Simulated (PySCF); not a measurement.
**Electron correlation in U⁷⁹⁺ (uranium, charge +79)**

[Ne] 3s2 3p1, 2P determinant. Calculation: PySCF 2.14, in an even-tempered Gaussian basis (16 s from 27 bohr⁻², ratio 2.5; 13 p from 36 bohr⁻², ratio 2.5; 4 d from 130 bohr⁻², ratio 2.7; 4 f from 200 bohr⁻², ratio 2.7); scalar relativity by spin-free X2C-1e. Frozen: 1s2; 11 electrons correlated; the 18 highest virtual orbitals of each spin left out.

```json
{"level": "CCSD", "correlation energy (mhartree)": "-539.44"}
{"level": "(T)", "correlation energy (mhartree)": "-0.20"}
{"level": "CCSD(T)", "correlation energy (mhartree)": "-539.64"}
```

Diagnostics: T1 = 0.00014, D1 = 0.0006, largest double amplitude 0.018.

Spin-orbit coupling, absent here, splits the open shell strongly.

Cost of the coupled-cluster step: of the order of 60 core-seconds, for 11 correlated electrons.

At this charge the one-electron X2C treatment keeps the bare 1/r₁₂, with no two-electron picture change or Breit term. The effect here is smaller than on the frozen 1s shell; and a scalar Hamiltonian misses the large spin-orbit splitting of the p shells.
